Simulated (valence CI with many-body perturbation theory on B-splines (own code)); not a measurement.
**Rf LXXII: calculated level list**

Method: valence CI with perturbative core correlation (CI+MBPT): five valence electrons over a frozen Dirac-Fock core [Ar] 3d10, a basis of 11 s, 11 p, 10 d, 8 f, 5 g, 2 h functions for each j, with the one-electron correlation potential Σ1 (screened to all orders), the two-electron term Σ2, the three-electron term Σ3, Breit, model QED; selected single and double excitations, second order for the rest, scaled by the run's own slope (own B-spline code, finite nucleus).

No measured spectrum was set against this ion. As an estimate, large intervals hold to a few tenths of a per cent, small ones and those within an open d or f shell to about a per cent. Among the levels kept, up to 2200 cm⁻¹ of a level comes from second order outside the variational space, and about a tenth of that is noise between levels of different J, which matters for small intervals.

Levels 91 to 135 of 187, with energies above the lowest level, (4s^2 4p1/2^2 4p3/2) J=3/2. "Leading %" is the weight of the configuration and term that name the level; weights of strongly mixed levels are sums over their largest components and can fall short. In the jj column 3d3/2^4 stands for four electrons in 3d with j = 3/2.

```tsv
No.	Configuration	Term	J	E (× 10³ cm⁻¹)	Leading %	Second component	g	Leading jj
91	4s.4p2.4d2	2P	1/2	11918	34	21 % 4s.4p2.4d2 4D	1.260	4s 4p1/2^2 4d3/2 4d5/2 (97 %)
92	4s.4p3.4f	4D	1/2	11934	58	25 % 4s.4p3.4f 6F	-0.020	4s 4p1/2^2 4p3/2 4f5/2 (98 %)
93	4s.4p3.4f	4D	3/2	11941	26	18 % 4s.4p3.4f 6F	0.989	4s 4p1/2^2 4p3/2 4f5/2 (72 %)
94	4s.4p3.4f	4G	9/2	12005	19	13 % 4s.4p3.4f 6F	1.186	4s 4p1/2^2 4p3/2 4f5/2 (64 %)
95	4s.4p3.4f	2F	5/2	12073	33	12 % 4s.4p3.4f 4F	0.932	4s 4p1/2^2 4p3/2 4f5/2 (85 %)
96	4s.4p3.4f	2D	3/2	12127	20	13 % 4s.4p3.4f 4F	0.915	4s 4p1/2^2 4p3/2 4f5/2 (63 %)
97	4s2.4p2.4d	4P	3/2	12138	17	15 % 4s2.4p2.4d 2D	1.051	4s^2 4p3/2^2 4d3/2 (60 %)
98	4s2.4p2.4d	2F	5/2	12142	27	26 % 4s2.4p2.4d 4D	1.146	4s^2 4p3/2^2 4d3/2 (95 %)
99	4s2.4p2.4d	2F	7/2	12145	41	28 % 4s2.4p2.4d 2G	1.095	4s^2 4p3/2^2 4d3/2 (98 %)
100	4s.4p3.4f	2G	7/2	12150	20	13 % 4s.4p3.4f 4H	0.961	4s 4p1/2^2 4p3/2 4f5/2 (68 %)
101	4s2.4p2.4d	4P	1/2	12156	48	21 % 4s2.4p2.4d 2P	1.748	4s^2 4p3/2^2 4d3/2 (92 %)
102	4s.4p3.4f	4G	11/2	12192	51	25 % 4s.4p3.4f 6F	1.268	4s 4p1/2^2 4p3/2 4f7/2 (99 %)
103	4s.4p3.4f	4F	7/2	12233	27	15 % 4s.4p3.4f 4D	1.198	4s 4p1/2^2 4p3/2 4f7/2 (86 %)
104	4s.4p3.4f	4F	9/2	12234	40	20 % 4s.4p3.4f 2G	1.227	4s 4p1/2^2 4p3/2 4f7/2 (84 %)
105	4s2.4p2.4d	2D	3/2	12269	70	12 % 4s2.4p2.4d 4F	0.812	4s^2 4p3/2^2 4d3/2 (97 %)
106	4s.4p3.4f	2F	5/2	12280	32	18 % 4s.4p3.4f 4F	1.068	4s 4p1/2^2 4p3/2 4f7/2 (92 %)
107	4s.4p3.4f	2D	3/2	12353	44	22 % 4s.4p3.4f 4F	0.836	4s 4p1/2^2 4p3/2 4f7/2 (94 %)
108	4s.4p3.4f	2F	7/2	12403	35	9 % 4s.4p3.4f 2G	1.099	4s 4p1/2^2 4p3/2 4f7/2 (87 %)
109	4s.4p3.4f	2G	9/2	12410	34	19 % 4s.4p3.4f 4F	1.112	4s 4p1/2^2 4p3/2 4f7/2 (91 %)
110	4s2.4p.4d.4f	4I	9/2	12427	57	30 % 4s2.4p.4d.4f 2H	0.814	4s^2 4p1/2 4d3/2 4f5/2 (97 %)
111	4s.4p3.4f	2D	5/2	12455	32	13 % 4s.4p3.4f 2F	1.187	4s 4p1/2^2 4p3/2 4f7/2 (91 %)
112	4s2.4p.4d.4f	4G	5/2	12543	41	35 % 4s2.4p.4d.4f 2F	0.788	4s^2 4p1/2 4d3/2 4f5/2 (97 %)
113	4s2.4p.4d.4f	4H	7/2	12575	49	34 % 4s2.4p.4d.4f 2G	0.800	4s^2 4p1/2 4d3/2 4f5/2 (98 %)
114	4s2.4p.4d.4f	2D	3/2	12612	39	28 % 4s2.4p.4d.4f 4F	0.823	4s^2 4p1/2 4d3/2 4f5/2 (97 %)
115	4s2.4p.4d.4f	2P	1/2	12735	41	24 % 4s2.4p.4d.4f 4D	0.950	4s^2 4p1/2 4d3/2 4f5/2 (98 %)
116	4s2.4p.4d.4f	2G	7/2	12755	37	34 % 4s2.4p.4d.4f 4H	0.849	4s^2 4p1/2 4d3/2 4f5/2 (92 %)
117	4s.4p2.4d2	4F	9/2	12787	31	12 % 4s.4p2.4d2 6D	1.257	4s 4p1/2^2 4d5/2^2 (90 %)
118	4s2.4p.4d.4f	2F	5/2	12837	35	15 % 4s2.4p.4d.4f 4G	0.874	4s^2 4p1/2 4d3/2 4f5/2 (83 %)
119	4s2.4p.4d.4f	2H	9/2	12844	25	23 % 4s2.4p.4d.4f 4H	1.018	4s^2 4p1/2 4d3/2 4f7/2 (96 %)
120	4s2.4p.4d.4f	2D	3/2	12848	40	25 % 4s2.4p.4d.4f 4F	0.823	4s^2 4p1/2 4d3/2 4f5/2 (94 %)
121	4s.4p2.4d2	2D	5/2	12850	20	12 % 4s.4p2.4d2 4P	1.313	4s 4p1/2^2 4d5/2^2 (88 %)
122	4s2.4p.4d.4f	4G	7/2	12857	24	20 % 4s2.4p.4d.4f 4F	1.062	4s^2 4p1/2 4d3/2 4f7/2 (95 %)
123	4s2.4p.4d.4f	4D	5/2	12895	23	19 % 4s2.4p.4d.4f 4F	1.152	4s^2 4p1/2 4d3/2 4f7/2 (85 %)
124	4s2.4p.4d.4f	4I	11/2	12900	34	28 % 4s2.4p.4d.4f 2I	0.998	4s^2 4p1/2 4d3/2 4f7/2 (96 %)
125	4s2.4p2.4d	2F	7/2	12922	43	34 % 4s2.4p2.4d 4D	1.218	4s^2 4p3/2^2 4d5/2 (85 %)
126	4s2.4p.4d.4f	4P	3/2	12922	26	18 % 4s2.4p.4d.4f 4D	1.398	4s^2 4p1/2 4d3/2 4f7/2 (91 %)
127	4s2.4p2.4d	4F	9/2	12936	64	34 % 4s2.4p2.4d 2G	1.245	4s^2 4p3/2^2 4d5/2 (99 %)
128	4s.4p2.4d2	2D	3/2	12938	23	14 % 4s.4p2.4d2 4F	1.081	4s 4p1/2^2 4d5/2^2 (88 %)
129	4s.4p2.4d2	2F	7/2	12942	17	8 % 4s.4p2.4d2 2G	1.107	4s 4p1/2^2 4d5/2^2 (80 %)
130	4s.4p2.4d2	4P	1/2	12992	26	17 % 4s.4p2.4d2 2S	1.835	4s 4p1/2^2 4d5/2^2 (82 %)
131	4s2.4p2.4d	2P	1/2	13007	52	20 % 4s2.4p2.4d 2S	1.234	4s^2 4p3/2^2 4d5/2 (84 %)
132	4p5	2P°	3/2	13095	77	8 % 4s.4p3.4d 2P°	1.305	4p1/2^2 4p3/2^3 (77 %)
133	4s2.4p.4d.4f	2F	7/2	13107	33	14 % 4s2.4p.4d.4f 4G	1.109	4s^2 4p1/2 4d3/2 4f7/2 (92 %)
134	4s2.4p2.4d	2D	5/2	13109	73	18 % 4s2.4p2.4d 4D	1.200	4s^2 4p3/2^2 4d5/2 (99 %)
135	4s2.4p.4d.4f	2G	9/2	13123	30	19 % 4s2.4p.4d.4f 4H	1.072	4s^2 4p1/2 4d3/2 4f7/2 (90 %)
```

Where two levels of one J and parity lie close, their mixing, g and order are uncertain.

Cost: the run behind this took 5.4 min of wall time on one thread of Arm Neoverse V1. The host was shared, so the time is rough.
